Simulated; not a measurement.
All-electron atom: Th19+ in [Xe] 4f14 5d3.

Method: scalar-relativistic Kohn-Sham, r2SCAN, spin-polarised, spherical densities, finite nucleus; open shells are filled with parallel spins first (spin-orbit coupling, left out, can overturn this in heavy ions); meta-GGA in the generalised Kohn-Sham scheme; Fermi nuclear charge, rms radius 5.7848 fm; computed with a radial shooting solver on a logarithmic mesh with Libxc functionals.

Energy parts (eV):
| part | energy |
|---|---|
| total | -716010.08 |
| kinetic | 834270.56 |
| electron-nucleus | -1777135.83 |
| Hartree | 238799.76 |
| exchange-correlation | -11944.58 |

Orbitals (lengths in bohr, moments of r in powers of bohr; r(max) is where P^2 peaks):
orbital  occ.  eigenvalue (eV)      <r^2>    r(max)      <r>
1s up       1        -110438.6  0.0002786  0.008451  0.01410
1s down     1        -110438.6  0.0002786  0.008451  0.01410
2s up       1        -20841.54   0.004172   0.04994  0.05922
2s down     1        -20840.41   0.004172   0.04994  0.05921
2p up       3        -17514.71   0.003689   0.04242  0.05486
2p down     3        -17513.78   0.003689   0.04242  0.05486
3s up       1        -5530.782    0.02667    0.1411   0.1526
3s down     1        -5530.564    0.02667    0.1411   0.1526
3p up       3        -4598.074    0.02837    0.1433   0.1563
3p down     3        -4597.773    0.02837    0.1433   0.1563
3d up       5        -3758.292    0.02361    0.1171   0.1421
3d down     5        -3757.572    0.02361    0.1172   0.1421
4s up       1        -1685.431     0.1234    0.3145   0.3308
4s down     1        -1684.581     0.1235    0.3145   0.3310
4p up       3        -1378.270     0.1428    0.3346   0.3548
4p down     3        -1377.550     0.1428    0.3347   0.3548
4d up       5        -1057.836     0.1559    0.3378   0.3682
4d down     5        -1056.897     0.1557    0.3379   0.3681
4f up       7        -715.6293     0.1559    0.2951   0.3652
4f down     7        -714.5104     0.1553    0.2952   0.3646
5s up       1        -651.0215     0.5074    0.6499   0.6752
5s down     1        -646.3114     0.5042    0.6481   0.6728
5p up       3        -550.6438     0.6117    0.7123   0.7406
5p down     3        -545.0637     0.6081    0.7100   0.7382
5d up       3        -437.2383     0.7563    0.7846   0.8212
5d down     0        -430.8910     0.7517    0.7810   0.8183

The highest occupied level is 5d up at -437.24 eV. Spin moment in Bohr magnetons: 3. Summed over all electrons, <r^2> = 12.27 bohr^2, which gives a Langevin (diamagnetic) susceptibility term of -9.72 x 10^-6 cm^3/mol.

The calculation behind this took 0.18 s of wall time on one thread (processor not recorded).
